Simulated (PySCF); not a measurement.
C2H10O2Si2. Atoms are numbered in the order given.

```xyz
16

O      1.0368     2.4982    -0.0820
C     -0.1677     1.9014    -0.5629
Si     0.0043    -0.0025    -0.5542
Si     1.0032    -0.4887     1.5132
C     -1.6222    -0.9867    -0.7499
O     -1.3876    -2.3880    -0.6905
H      1.7471     2.2617    -0.6937
H     -0.4673     2.3046    -1.5525
H     -0.9630     2.2001     0.1415
H      0.9453    -0.4021    -1.6517
H      0.3074     0.2706     2.5979
H      2.4584    -0.1545     1.5338
H      0.8713    -1.9501     1.8316
H     -2.0586    -0.7839    -1.7432
H     -2.3817    -0.6513    -0.0114
H     -1.0175    -2.5892     0.1797
```
Charge 0, spin multiplicity 1.

Coordinates come from a r2SCAN-D4/def2-SVP optimisation. This is a generated structure with no PubChem entry under its InChIKey; it may be hypothetical. One conformer was computed; it need not be the lowest.

Method: PySCF with PBE/def2-TZVP.

ESP charges are fitted to the potential on shells at 1.4 to 2.0 van der Waals radii. Atomic charges (e):

| atom | IAO | ESP fit | Mulliken | meta-Löwdin | Löwdin |
|---|---|---|---|---|---|
| O1 | -0.53 | -0.51 | -0.40 | -0.51 | [?] |
| C2 | -0.32 | -0.10 | -0.14 | -0.23 | [?] |
| Si3 | 0.56 | 0.21 | 0.07 | 0.45 | [?] |
| Si4 | 0.22 | 0.00 | 0.01 | 0.14 | 0.10 |
| C5 | -0.32 | 0.03 | -0.13 | -0.22 | [?] |
| O6 | -0.53 | -0.55 | -0.40 | -0.51 | [?] |
| H7 | 0.36 | 0.39 | 0.30 | 0.34 | 0.17 |
| H8 | 0.13 | 0.06 | 0.11 | 0.11 | 0.12 |
| H9 | 0.16 | 0.12 | 0.12 | 0.13 | 0.13 |
| H10 | -0.11 | -0.08 | -0.01 | -0.08 | -0.01 |
| H11 | -0.09 | -0.01 | -0.01 | -0.06 | [?] |
| H12 | -0.08 | -0.02 | -0.01 | -0.05 | [?] |
| H13 | -0.10 | -0.05 | -0.03 | -0.07 | [?] |
| H14 | 0.16 | 0.10 | 0.12 | 0.13 | 0.13 |
| H15 | 0.13 | 0.03 | 0.11 | 0.10 | 0.12 |
| H16 | 0.35 | 0.38 | 0.30 | 0.34 | 0.17 |

Task: What belongs in the gaps? (Estimate from the structure and the level; the computed values follow.)

Result: 
- O1, Löwdin: -0.02
- C2, Löwdin: -0.48
- Si3, Löwdin: 0.16
- C5, Löwdin: -0.48
- O6, Löwdin: -0.03
- H11, Löwdin: -0.02
- H12, Löwdin: -0.02
- H13, Löwdin: -0.03

Task: Give the Mayer and Wiberg (Löwdin basis) orders of the bonds. (The exact figures need the calculation; the answer reports its results.)

Result: 
| bond | Mayer | Wiberg |
|---|---|---|
| O1–C2 | 1.00 | 1.58 |
| C2–Si3 | 0.96 | 1.12 |
| Si3–Si4 | 0.97 | 1.09 |
| Si3–C5 | 0.97 | 1.13 |
| C5–O6 | 1.01 | 1.60 |
| O1–H7 | 0.90 | 1.02 |
| C2–H8 | 0.93 | 0.89 |
| C2–H9 | 0.93 | 0.88 |
| Si3–H10 | 0.93 | 0.88 |
| Si4–H11 | 0.94 | 0.96 |
| Si4–H12 | 0.94 | 0.96 |
| Si4–H13 | 0.93 | 0.95 |
| C5–H14 | 0.93 | 0.88 |
| C5–H15 | 0.92 | 0.88 |
| O6–H16 | 0.89 | 1.02 |
